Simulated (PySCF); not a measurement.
Several molecules and their computed UV-vis stick spectra, shuffled. Computed, not measured: TDDFT CAM-B3LYP/def2-SVPD, vertical, gas phase, core orbitals frozen in the response in PySCF 2.14.0, density-fitted response routines. Geometries: GFN2-xTB; one conformer of each isolated species. Triplets are in the Tamm–Dancoff approximation.

A. `C1CC=1C#C[SiH2]CF`
B. `O=COC1=CC(=O)[SiH2]1`
C. `C#CC(=O)O[SiH2]C=O`
D. `C#CC1=CC[SiH2][C@@H]1F`
E. `C=C(C(=O)Cl)C(C)C`

Lowest singlet levels (six at most, fewer where fewer were computed) with oscillator strengths:

1. 223 nm (f 0.000); 220 nm (f 0.257); 199 nm (f 0.002); 189 nm (f 0.005); 185 nm (f 0.003); 178 nm (f 0.015); T1 3.54 eV
2. 386 nm (f 0.001); 252 nm (f 0.000); 215 nm (f 0.000); 204 nm (f 0.000); 203 nm (f 0.092); 196 nm (f 0.007); T1 2.52 eV
3. 270 nm (f 0.000); 220 nm (f 0.115); 203 nm (f 0.046); 192 nm (f 0.073); 180 nm (f 0.001); 170 nm (f 0.007); T1 3.65 eV
4. 380 nm (f 0.001); 238 nm (f 0.001); 221 nm (f 0.127); 219 nm (f 0.004); 206 nm (f 0.166); 199 nm (f 0.000); T1 2.79 eV
5. 273 nm (f 0.000); 258 nm (f 0.245); 228 nm (f 0.000); 195 nm (f 0.003); 190 nm (f 0.218); 183 nm (f 0.004); T1 2.96 eV

Question: Which spectrum belongs to which structure?

Answer: 1 = D, 2 = C, 3 = E, 4 = B, 5 = A.
- A: S1 at 4.54 eV, HOMO-1→LUMO (96%); Löwdin shares by element: HOMO carbon 73% or more (atoms not listed hold the other 27%); LUMO carbon 77% or more (atoms not listed hold the other 23%); HOMO -8.30 and LUMO -0.61 eV.
- B: S1 at 3.26 eV, HOMO→LUMO (79%), HOMO→LUMO+1 (15%); Löwdin shares by element: HOMO oxygen 48% or more, carbon 29% or more, silicon 14%; LUMO carbon 38% or more, oxygen 24% or more (atoms not listed hold the other 38%); HOMO -8.05 and LUMO -0.87 eV; point group Cs, 1 of its 6 listed states under f = 0.0005.
- C: S1 at 3.21 eV, HOMO→LUMO+1 (51%), HOMO→LUMO (47%); Löwdin shares by element: HOMO oxygen 52% or more, carbon 21% or more, silicon 11%, hydrogen 10% or more; LUMO carbon 31% or more, oxygen 27% or more (atoms not listed hold the other 43%); HOMO -8.84 and LUMO -0.96 eV.
- D: S1 at 5.55 eV, HOMO-1→LUMO (85%); Löwdin shares by element: HOMO carbon 83% or more (atoms not listed hold the other 17%); LUMO carbon 74% or more (atoms not listed hold the other 26%); HOMO -8.32 and LUMO 0.16 eV.
- E: S1 at 4.60 eV, HOMO-1→LUMO (91%); Löwdin shares by element: HOMO carbon 67% or more, chlorine 10% (atoms not listed hold the other 23%); LUMO carbon 62% or more, oxygen 22% (atoms not listed hold the other 17%); HOMO -9.62 and LUMO -1.00 eV.
B and C have S1 within 0.05 eV of each other; their strongest listed levels stand at 6.01 eV (f 0.166) and 6.12 eV (f 0.092).
A and E have S1 within 0.06 eV of each other; their strongest listed levels stand at 4.80 eV (f 0.245) and 5.64 eV (f 0.115).

Run times: 5 timed runs behind this (TDDFT CAM-B3LYP/def2-SVPD; inputs of 12 to 17 atoms) took 99 s to 3.2 min of wall time each (median 1.7 min), on one thread of Arm Neoverse N1 or Intel Xeon at 2.5 GHz (where recorded). Some hosts were shared with other jobs, which can slow a run.
